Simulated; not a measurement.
Gas-phase electronic energies from the program, PBE0-D4/def2-TZVP geometries. CCSD(T)/CBS adds triple-zeta CCSD(T) − MP2 to the extrapolated MP2 energy (def2 sets, frozen cores). DFT in def2-TZVPP. B3LYP here is the variant with VWN-RPA as its local correlation; programs differ in this. Scalar relativity is left out up to krypton. Each species was taken in one conformer, which may not be the lowest.

Reaction (redistribution): `[BH2][Zn][CH2]C` + `C[SiH](F)[SiH3]` → `[BH2][Zn][SiH3]` + `CC[SiH](C)F`

Question: Is it downhill or uphill in electronic energy at CCSD(T)/CBS, and by how much? (Best estimate.)

Answer: The calculation gave: Downhill: ΔE = -62.1 kJ/mol.

Question: What do these levels give: PBE-D4, ωB97X-V, B2PLYP, PBE, r2SCAN, B3LYP, HF/def2-TZVPP, MP2/def2-TZVPP, CCSD/def2-TZVPP, CCSD(T)/def2-TZVPP, HF/CBS(def2), CCSD/CBS(def2)? (Estimate.)

Answer: The calculation gave: PBE-D4 -57.1, ωB97X-V -62.9, B2PLYP -60.6, PBE -55.8, r2SCAN -61.6, B3LYP -60.8, HF/def2-TZVPP -74.2, MP2/def2-TZVPP -58.5, CCSD/def2-TZVPP -62.9, CCSD(T)/def2-TZVPP -60.7, HF/CBS(def2) -73.3, CCSD/CBS(def2) -64.3 kJ/mol.

Largest T1 diagnostic among the species: 0.014.

In def2-TZVPP, CCSD(T) changes the Hartree–Fock value by +13.5 kJ/mol (the triples alone add +2.2 kJ/mol) and MP2 changes it by +15.7 kJ/mol. From PBE to PBE0 (25 % exact exchange), in def2-TZVPP and without D4, ΔE moves by −6.1 kJ/mol.

Wall-clock times of runs on species here (8 to 14 atoms): PBE-D4/def2-TZVPP single point (4 runs), 1.1 to 3 s each; wB97X-V/def2-TZVPP single point (4 runs), 3 to 11 s each; PBE0-D4/def2-TZVP relaxation (4 runs), 8 to 50 s each; PBE0-D4/def2-TZVP vibrational analysis (3 runs), 81 s to 1.9 min each. They ran on 2 to 4 threads of various AMD EPYC, Arm Neoverse and Intel Xeon processors. The hosts were shared with other jobs. The program was a development build.
